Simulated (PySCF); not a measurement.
The aim was a calculation of OTi (SMILES [O]=[Ti]), triplet (typed; the unrestricted solution is spin-contaminated), at a GFN2-xTB geometry (such geometries of metal compounds can be far from the true shape) with HF/def2-TZVP (PySCF).

Input for PySCF:
```python
from pyscf import gto, scf

mol = gto.Mole()
mol.atom = '''
Ti   -0.00000000   -0.00000000   -0.84541507
O     0.00000000    0.00000000    2.32489148
'''
mol.basis = 'def2-tzvp'
mol.spin = 2
mol.verbose = 3
mol.build()

mf = scf.UHF(mol)
mf.kernel()
mf.analyze()
```

Output, abridged:

```
SCF not converged.
SCF energy = -923.011536309803 after 50 cycles  <S^2> = 2.007373  2S+1 = 3.0049113
**** MO energy ****
                             alpha | beta                alpha | beta
MO #1   energy= -183.215472296667  | -183.213832288112  occ= 1 | 1
MO #2   energy= -21.3568538389711  | -21.3391320703121  occ= 1 | 1
MO #3   energy= -20.5934478479345  | -20.5924841930049  occ= 1 | 1
MO #4   energy= -17.7319286680265  | -17.7128392350948  occ= 1 | 1
MO #5   energy= -17.7319286680259  | -17.7107717827028  occ= 1 | 1
MO #6   energy= -17.7169421780291  | -17.7107717827025  occ= 1 | 1
MO #7   energy= -2.8303422737287   | -2.76295829312581  occ= 1 | 1
MO #8   energy= -1.78343446209576  | -1.71214560783835  occ= 1 | 1
MO #9   energy= -1.78343446209529  | -1.67953661647573  occ= 1 | 1
MO #10  energy= -1.73477395890514  | -1.67953661647545  occ= 1 | 1
MO #11  energy= -1.16551152222537  | -1.1588075145451   occ= 1 | 1
MO #12  energy= -0.479593849444211 | -0.478367241529182 occ= 1 | 1
MO #13  energy= -0.479593849444103 | -0.478367241529163 occ= 1 | 1
MO #14  energy= -0.363286741953864 | -0.225578798552107 occ= 1 | 1
MO #15  energy= -0.269917670023536 | 0.00386517193310151 occ= 1 | 0
MO #16  energy= -0.227683005429493 | 0.0366711004810202 occ= 1 | 0
MO #17  energy= 0.00446235675734385 | 0.131694787842786  occ= 0 | 0
MO #18  energy= 0.0906166292203933 | 0.136753313534972  occ= 0 | 0
MO #19  energy= 0.0906166292204941 | 0.138832846310154  occ= 0 | 0
MO #20  energy= 0.111530118171758  | 0.138832846310201  occ= 0 | 0
MO #21  energy= 0.133160256713256  | 0.157827436269701  occ= 0 | 0
MO #22  energy= 0.133160256713323  | 0.175162287357019  occ= 0 | 0
MO #23  energy= 0.133783721167229  | 0.17516228735711   occ= 0 | 0
MO #24  energy= 0.152687396095807  | 0.197609822348229  occ= 0 | 0

To work with the spin densities directly, `use mulliken_meta_spin()` only printing them here.

 ** Mulliken spin pop alpha/beta on meta-lowdin orthogonal AOs **
 ** Mulliken Spin Density (per atom)  **
spin density of  0 Ti =      1.92525
spin density of  1 O =      0.07475
 ** Mulliken pop alpha/beta on meta-lowdin orthogonal AOs **
 ** Mulliken atomic charges   ( Nelec_alpha | Nelec_beta ) **
charge of  0Ti =      0.30119  (    11.81203      9.88678 )
charge of  1O =     -0.30119  (     4.18797      4.11322 )
Dipole moment(X, Y, Z, Debye):  0.00000,  0.00000, -4.83312
```

Problem. Why isn't this the intended calculation, and what should change?

Solution. Coordinates in bohr were typed where the program reads ångström. The run doesn't converge: `SCF not converged.`. Mend: convert the coordinates to ångström or declare the unit.
```diff
 mol.atom = '''
-Ti   -0.00000000   -0.00000000   -0.84541507
-O     0.00000000    0.00000000    2.32489148
+    Ti   -0.00000000   -0.00000000   -0.44737439
+    O     0.00000000    0.00000000    1.23027959
 '''
```
The mended run converges to -923.29696 Eh.
